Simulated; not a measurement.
Gas-phase electronic energies from the program, PBE0-D4/def2-TZVP geometries. CBS: MP2 limit from def2 TZ/QZ plus the TZ coupled-cluster correction, frozen cores. This one scheme is used for every species. Functionals use def2-TZVPP. B3LYP here is the variant with VWN-RPA as its local correlation; programs differ in this. Each species was taken in one conformer, which may not be the lowest.

Reaction (ligand exchange at the Si–S bond): `CO[SiH](N)S` + `O[SiH3]` → `CO[SiH](N)O[SiH3]` + H₂S

```
             level  ΔE (kcal/mol)  difference from CCSD(T)/CBS
            PBE-D4          -12.7                          3.8
         r2SCAN-D4          -15.5                          1.0
           PBE0-D4          -14.1                          2.4
          B3LYP-D4          -17.2                         -0.7
           ωB97X-V          -16.2                          0.3
           ωB97M-V          -16.3                          0.2
            B2PLYP          -16.7                         -0.2
               PBE          -12.2                          4.3
            r2SCAN          -15.2                          1.3
              PBE0          -13.6                          2.9
             B3LYP          -16.5                          0.0
     HF/def2-TZVPP          -20.5                         -4.0
    MP2/def2-TZVPP          -16.1                          0.4
SCS-MP2/def2-TZVPP          -17.3                         -0.8
   CCSD/def2-TZVPP          -18.0                         -1.5
CCSD(T)/def2-TZVPP          -17.2                         -0.7
     HF/def2-QZVPP          -21.1                         -4.6
    MP2/def2-QZVPP          -15.8                          0.7
SCS-MP2/def2-QZVPP          -17.1                         -0.6
      HF/CBS(def2)          -21.2                         -4.7
     MP2/CBS(def2)          -15.4                          1.1
    CCSD/CBS(def2)          -17.3                         -0.8
       CCSD(T)/CBS          -16.5                            0
```

Largest T1 diagnostic among the species: 0.011.

In def2-TZVPP, CCSD(T) changes the Hartree–Fock value by +3.4 kcal/mol (the triples alone add +0.8 kcal/mol) and MP2 changes it by +4.5 kcal/mol. From PBE to PBE0 (25 % exact exchange), in def2-TZVPP and without D4, ΔE moves by −1.4 kcal/mol.

CCSD(T)/CBS has its own doubt, a few kJ/mol and more with outer-core shells, so smaller differences from it don't rank the levels.

Wall-clock times of runs on species here (3 to 15 atoms): PBE-D4/def2-TZVPP single point (4 runs), 0.2 to 3.4 s each on 2 to 4 threads, plus one NVIDIA H100 GPU for one of the runs; B3LYP-D4/def2-TZVPP single point (4 runs), 0.25 to 4.8 s each on 2 to 4 threads, plus one NVIDIA H100 GPU for one of the runs; B97M-V/def2-TZVPP single point (3 runs), 0.55 to 3.5 s each on 2 to 4 threads; MP2/def2-QZVPP single point (3 runs), 4.3 to 8.5 s each on 2 to 4 threads, plus one NVIDIA H100 GPU for one of the runs; CCSD(T)/def2-QZVPP single point, 8 s on 2 threads; PBE0-D4/def2-TZVP vibrational analysis (3 runs), 2.9 to 72 s each on 2 to 4 threads. They ran on AMD EPYC 7R13 or AMD EPYC 9R45 (where recorded). Some hosts and some GPUs were shared with other jobs. The program was a development build.
